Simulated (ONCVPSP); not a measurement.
Am (Z = 95): ONCV pseudisation with PBE, fully relativistic reference atom.

ONCVPSP 4.0.1 input, shortened (lines: element, Z, core and valence counts, functional; n l f; lmax; l rc ep ncon nbas qcut; lloc lpopt rc5 dvloc0; l nproj debl; icmod fcfact rcfact), PBE, fully relativistic:

```
  Am 95.00   14    4        4      upf
    1    0    2.00
    2    0    2.00
    2    1    6.00
    3    0    2.00
    3    1    6.00
    3    2   10.00
    4    0    2.00
    4    1    6.00
    4    2   10.00
    4    3   14.00
    5    0    2.00
    5    1    6.00
    5    2   10.00
    5    3    6.00
    6    0    2.00
    6    1    6.00
    6    2    1.00
    7    0    1.50
    2
    0    2.55    0.00    4    8    4.20
    1    1.75    0.00    4    8    5.30
    2    3.65    0.00    5    9    3.80
    4    5    1.30    3.00
    0    2    3.50
    1    2    0.70
    2    2    2.70
    3    5.75    1.60
```

Open shells are filled in proportion to 2j + 1.

In the p channel the program set the typed energies aside and used -0.945, 0.250 Ha (j = l + 1/2; the other j can differ).

All-electron outer shells of the reference configuration (PBE, scalar-relativistic, ld1.x):

| shell | level (eV) | outermost node (bohr) | outermost maximum (bohr) |
| --- | --- | --- | --- |
| 6s | -57.06 | 0.73 | 1.26 |
| 6p | -28.37 | 0.83 | 1.50 |
| 5f | -9.02 | 0.41 | 0.95 |
| 7s | -7.01 | 1.63 | 3.23 |
| 6d | -4.86 | 1.00 | 2.24 |

Question: Estimate the cutoffs (Ha) at which the residual kinetic energy of the hardest occupied pseudo-wave falls to 1 and 0.1 mHa per electron.

Answer: 21 Ha and 62 Ha.

Question: What does a ghost test show?

Answer: Ghosts flagged at negative energy: s at -32.6 eV; GHOST(+) flagged for p3/2 at 86.4 eV, p1/2 at 150.6 eV, d5/2 at 162.5 eV, d3/2 at 205.9 eV. A true bound ghost makes a file unfit for plane-wave use.

Question: Which valence shell sets the plane-wave cutoff?

Answer: 6p: 21 Ha for 1 mHa per electron, against 6 Ha for 7s.

Question: Tests: 6s2 6p6 6d1 7s2; 6s2 6p6 6d1 7s1; 6s2 6p6 6d1 7s0; 6s2 6p5 6d1 7s2. Which has the largest error in its energy relative to the reference configuration, and how large is it?

Answer: 6s2 6p5 6d1 7s2, with -280 meV (all-electron minus pseudo) on +28.14 eV.

Cost: the ONCVPSP run behind this took 13 s on one thread (processor not recorded).
